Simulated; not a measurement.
A set of 12 reactions (hydrolysis), with CCSD(T)/CBS values in kJ/mol:

```tsv
reaction	ΔE
`O[B](F)[GeH2][SiH3]` + H₂O → `[OH][GeH2][SiH3]` + `OBF`	-19.0
`SB(Cl)Cl` + H₂O → `OB(S)Cl` + HCl	-44.1
`CC[Te]B(O)O` + H₂O → `OB(O)O` + `CC[TeH]`	-78.8
`CCOBCl` + H₂O → `CCO` + `OBCl`	7.4
`B[CH2][SnH2][Cl]` + H₂O → `O[CH2][SnH2][Cl]` + BH₃	159.4
`C=C(O)OC=S` + H₂O → `C=C(O)O` + `OC=S`	-10.3
`O[SiH2]/C=C\[SiH](O)O` + H₂O → `O[SiH](O)O` + `C=C[SiH2]O`	-110.1
`C[Si@H](O)[Si@H](O)F` + H₂O → `C[SiH](O)[SiH](O)O` + H–F	44.1
`N#[C][Sn]([C]#N)([C]#N)[C]#N` + H₂O → `N#CO` + `N#[C][SnH]([C]#N)[C]#N`	86.5
`B[CH2][SnH2][Cl]` + H₂O → `[OH][SnH2][Cl]` + `BC`	-2.0
`[CH3][Ga]([CH3])[NH2]` + H₂O → `[CH3][Ga]([CH3])[OH]` + NH₃	-18.9
`C[SiH](O)Cl` + H₂O → `C[SiH](O)O` + HCl	1.2
```

Isolated molecules relaxed with PBE0-D4/def2-TZVP; ΔE leaves out vibrations. CCSD(T)/CBS adds triple-zeta CCSD(T) − MP2 to the extrapolated MP2 energy (def2 sets, frozen cores). This one scheme is used for every species. DFT in def2-TZVPP. B3LYP here is the variant with VWN-RPA as its local correlation; programs differ in this. def2 core potentials past Kr. For Ga, Ge, Sn, Te outer-core shells are correlated without core-valence functions, which leaves a few kJ/mol of doubt a bond. Scalar relativity is left out up to krypton. One conformer a species, not always the lowest.

Question: Give the mean, mean absolute and largest difference (level minus CCSD(T)/CBS, kJ/mol) for: B3LYP-D4, ωB97X-V, B2PLYP, r2SCAN, PBE0, B3LYP, HF/def2-TZVPP, SCS-MP2/def2-TZVPP, CCSD/def2-TZVPP, CCSD(T)/def2-TZVPP, MP2/def2-QZVPP, HF/CBS(def2), MP2/CBS(def2), CCSD/CBS(def2). (Estimate.)

Answer: The calculation gave: 
```
             level   mean  mean absolute  largest
          B3LYP-D4   -7.2            8.1    -27.2
           ωB97X-V   -8.7            9.0    -25.9
            B2PLYP   -9.0            9.4    -19.1
            r2SCAN   -7.6            8.2    -33.5
              PBE0   -6.6            7.2    -36.5
             B3LYP  -12.7           13.6    -32.6
     HF/def2-TZVPP  -20.5           21.8    -42.2
SCS-MP2/def2-TZVPP   -5.3            5.3    -15.5
   CCSD/def2-TZVPP   -6.3            6.3    -13.0
CCSD(T)/def2-TZVPP   -3.9            3.9     -6.5
    MP2/def2-QZVPP    1.8            3.3      7.5
      HF/CBS(def2)  -20.4           22.0    -42.1
     MP2/CBS(def2)    3.4            4.1      9.7
    CCSD/CBS(def2)   -2.4            2.7     -6.6
```

The largest T1 diagnostic in the set is 0.018, for `OC=S` (customary mark 0.02).

CCSD(T)/CBS is a level of theory with its own doubt, and the functionals carry their triple-zeta basis error, so these figures describe this set and don't rank the functionals.

Wall times of runs on species here (2 to 15 atoms): PBE0-D4/def2-TZVPP single point (35 runs), 0.15 to 15 s each on 2 to 4 threads, plus one NVIDIA H100 GPU for 4 of the runs; wB97X-V/def2-TZVPP single point (35 runs), 0.4 to 23 s each on 2 to 4 threads, plus one NVIDIA H100 GPU for 4 of the runs; PBE0-D4/def2-TZVP relaxation (35 runs), 0.65 s to 12 min each on 2 to 4 threads, plus one NVIDIA H100 GPU for 5 of the runs; PBE0-D4/def2-TZVP vibrational analysis (26 runs), 0.8 s to 4 min each on 2 to 4 threads, plus one NVIDIA H100 GPU for one of the runs. They ran on various AMD EPYC, Arm Neoverse and Intel Xeon processors (where recorded). Some hosts and some GPUs were shared, so the times are rough. The program was a development build.
